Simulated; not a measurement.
`C[Se]B(C)F`, 11 atoms. Total charge 0; spin multiplicity 1. Correlated methods include outer-core shells of Se, which these sets cover unevenly. Scalar relativity is left out up to krypton. All runs use 4 threads of a server CPU on a shared host. Correlated methods freeze the cores.

Task: Give the basis size and wall time and peak host memory of each of these runs. RHF-CCSD(T)/def2-TZVPP energy; RKS PBE0-D4/def2-SVP energy; RKS PBE0-D4/def2-QZVPP energy; RKS r2SCANh-D4/def2-TZVPP energy; direct RPA on PBE orbitals/def2-TZVPP energy; RHF-MP2/def2-QZVPP energy; RHF-CCSD(T)/def2-SVP energy; RKS PBE0-D4/def2-TZVP relaxation (6 steps); RKS revPBE-D4/def2-TZVPP energy; RKS ωB97M-V/def2-QZVPP energy; RKS ωB97M-V/def2-SVP energy; RKS B97M-V/def2-TZVPP energy. (Best estimate.)

Result: Computed: Other jobs shared the machine, so times are rough.

```
                                level                   job  functions  wall time  peak host memory (GiB)
                 RKS PBE0-D4/def2-SVP                energy        118      2.4 s                    0.26
             RKS revPBE-D4/def2-TZVPP                energy        256      4.1 s                    0.33
                 RKS ωB97M-V/def2-SVP                energy        118      9.5 s                    0.38
            RKS r2SCANh-D4/def2-TZVPP                energy        256       11 s                    0.72
direct RPA on PBE orbitals/def2-TZVPP                energy        256       11 s                    0.63
                RKS B97M-V/def2-TZVPP                energy        256       18 s                    0.42
                 RHF-CCSD(T)/def2-SVP                energy        118       19 s                    0.69
               RKS PBE0-D4/def2-QZVPP                energy        497       19 s                       2
               RKS ωB97M-V/def2-QZVPP                energy        497       41 s                     2.3
                RKS PBE0-D4/def2-TZVP  relaxation (6 steps)        208       46 s                    0.59
                   RHF-MP2/def2-QZVPP                energy        497       51 s                     3.4
               RHF-CCSD(T)/def2-TZVPP                energy        256    8.1 min                     6.2
```

Wall-clock times of runs on this molecule (11 atoms): PBE0-D4/def2-SVP single point, 2.4 s; PBE0-D4/def2-TZVPP single point, 6 s; B97M-V/def2-TZVPP single point, 18 s; PBE0-D4/def2-QZVPP single point, 19 s; PBE0-D4/def2-TZVP relaxation, 46 s; CCSD(T)/def2-TZVPP single point, 8.1 min. They ran on 4 threads (processor not recorded). The program was a development build.
